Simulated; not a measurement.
Coupled-cluster diagnostics for BCl2(NCO) (BCNCl₂O).

Geometry of the singlet (r2SCAN-D4/def2-SVP):

Cartesian coordinates in Å:
```
B 0.5803 0.6247 -0.5231
Cl -0.1671 1.8638 -1.5207
Cl 2.3323 0.5029 -0.4659
N -0.2134 -0.2590 0.2203
C -0.9233 -1.0030 0.8414
O -1.6088 -1.7295 1.4479
```

Correlated methods freeze 14 core orbitals.

(1) Estimate the CCSD(T) correlation energy, the shares of MP2 and (T), T1 and the reference's ⟨S²⟩ for: charge 0, singlet, own geometry in def2-TZVPP; and the rough time on 4 threads of Arm Neoverse V2 on a shared host.

## Answers

(1) 
| state | basis | correlation (eV) | MP2 share (%) | (T) share (%) | T1 | ⟨S²⟩ (pure) | wall time |
| --- | --- | --- | --- | --- | --- | --- | --- |
| charge 0, singlet, own geometry | def2-TZVPP | -30.058 | 93.2 | 4.8 | 0.015 | 0.00 (0.00) | 74 s |
Customary marks for T1 are 0.02 (closed shells), 0.045 (open shells) and about 0.05 (3d metals). T1 stays under 0.02 throughout.
